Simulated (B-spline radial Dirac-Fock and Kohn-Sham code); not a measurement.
# Core-hole lifetimes of Lr⁵⁺

System: Lr⁵⁺, [Rn] 5f12.

Level of theory: independent-particle radiative and Coulomb Auger rates from relativistic LDA hole-state orbitals, with Dirac-Fock energies; a radial finite-basis atomic code.

Partial widths are in eV. Coster-Kronig decay leaves a hole in the same principal shell; its rates are the weakest part of the model, often 1.5 to 2.5 times too large and more for N holes. Holes without an open Auger channel, or with an unreliable SCF state, are not listed.

```csv
hole,radiative,Auger,Coster-Kronig,total,fluorescence yield,lifetime (fs)
K (1s),142,2.60,0,145,0.982,0.00455
L1 (2s),4.46,2.41,11.5,18.4,0.242,0.0357
L2 (2p1/2),7.44,3.17,2.59,13.2,?,?
L3 (2p3/2),6.05,5.24,0,11.3,0.536,0.0583
M1 (3s),0.240,1.94,18.2,20.4,0.0118,0.0323
M2 (3p1/2),0.244,2.02,14.0,16.2,0.0150,0.0405
M3 (3p3/2),0.276,3.14,9.40,12.8,0.0216,0.0514
M4 (3d3/2),0.387,4.34,0.523,5.25,0.0737,0.125
M5 (3d5/2),0.352,4.71,0,5.06,0.0696,0.130
N1 (4s),0.0178,0.678,12.6,13.3,0.00134,0.0495
N2 (4p1/2),0.0205,0.726,9.64,10.4,0.00198,0.0633
N3 (4p3/2),0.0134,0.858,7.80,8.67,0.00155,0.0759
N4 (4d3/2),0.00964,1.00,4.63,5.64,0.00171,0.117
N5 (4d5/2),0.00756,1.14,5.12,6.27,0.00121,0.105
```

Q: What are the fluorescence yield and the lifetime of the L2 (2p1/2) hole?

A: The yield is the radiative width over the total, 0.564, and the lifetime is ħ/Γ = 0.0498 fs.

Values without a named source are computed, but for edge energies of neutral atoms, which are taken from tables.
